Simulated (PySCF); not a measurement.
# Steps of a relaxation of [No(HCN)]2+

[No(HCN)]2+ (singlet). PySCF 2.14.0, RKS PBE0, No Stuttgart RSC 1997 with ECP60, N def2-SVP, C def2-SVP, H def2-SVP; non-relativistic Hamiltonian with scalar-relativistic core potentials where named; density fitting; no spin-orbit coupling. Origin of the start: template. Columns: position (Å) and force (eV/Å). Energies are counted from the last step; some of the 7 steps are shown. Forces carry noise of the integration grid, about 0.01 to 0.03 eV/Å.

Run from Python with OMP_NUM_THREADS=2. Where DIIS fails, smearing, a level shift and second-order steps follow.
It took 36 s on 2 threads of Arm Neoverse V2 (shared host), from the converged density of the start.

```xyz
4
step 0  E = 0.233 eV
No    0.0000    0.0000   -0.3055     0.00    0.00    1.25
N     0.0000    0.0000    2.3325     0.00    0.00   -0.08
C     0.0000    0.0000    3.4924     0.00    0.00   -2.09
H     0.0000    0.0000    4.5625     0.00    0.00    0.93
```

```xyz
4
step 2  E = 0.048 eV
No    0.0000    0.0000   -0.0430     0.00    0.00   -0.74
N     0.0000    0.0000    2.2257     0.00    0.00    1.80
C     0.0000    0.0000    3.3873     0.00    0.00   -0.15
H     0.0000    0.0000    4.5118     0.00    0.00   -0.91
```

```xyz
4
step 4  E = 0.000 eV
No    0.0000    0.0000   -0.0965     0.00    0.00    0.03
N     0.0000    0.0000    2.2595     0.00    0.00   -0.14
C     0.0000    0.0000    3.4110     0.00    0.00    0.15
H     0.0000    0.0000    4.5078     0.00    0.00   -0.04
```

Task: Where does the relaxation end?

Result: It converges at step 6 in C∞v:
```xyz
4
step 6  E = 0
No    0.0000    0.0000   -0.0937
N     0.0000    0.0000    2.2583
C     0.0000    0.0000    3.4106
H     0.0000    0.0000    4.5065
```

Task: How did the contacts change?

Result: 
| contact | start (Å) | end (Å) |
| --- | --- | --- |
| No1–N2 (HCN) | 2.638 | 2.352 |


No other spin state of this charge was computed.
